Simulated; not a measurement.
All-electron atom: Am28+ in [Kr] 4d10 4f14 5s2 5p4.5 5d0.5 (fractional occupations, a model configuration). Calculated with a radial shooting solver on a logarithmic mesh with Libxc functionals: scalar-relativistic Kohn-Sham, OLYP, spin-polarised, spherical densities, finite nucleus; open shells are filled with parallel spins first (spin-orbit coupling, left out, can overturn this in heavy ions); Fermi nuclear charge, rms radius 5.9048 fm.

X-ray form factor f0, the Fourier transform of the density (f0(0) = 67):

| sin(theta)/lambda (1/angstrom) | f0 (electrons) |
|---|---|
| 0.05 | 66.863 |
| 0.1 | 66.454 |
| 0.15 | 65.783 |
| 0.2 | 64.866 |
| 0.25 | 63.723 |
| 0.3 | 62.379 |
| 0.4 | 59.202 |
| 0.5 | 55.573 |
| 0.6 | 51.724 |
| 0.8 | 44.115 |
| 1 | 37.366 |
| 1.25 | 30.534 |
| 1.5 | 25.293 |
| 2 | 18.406 |

Cost: the calculation behind this took 0.24 s of wall time on one thread (processor not recorded).
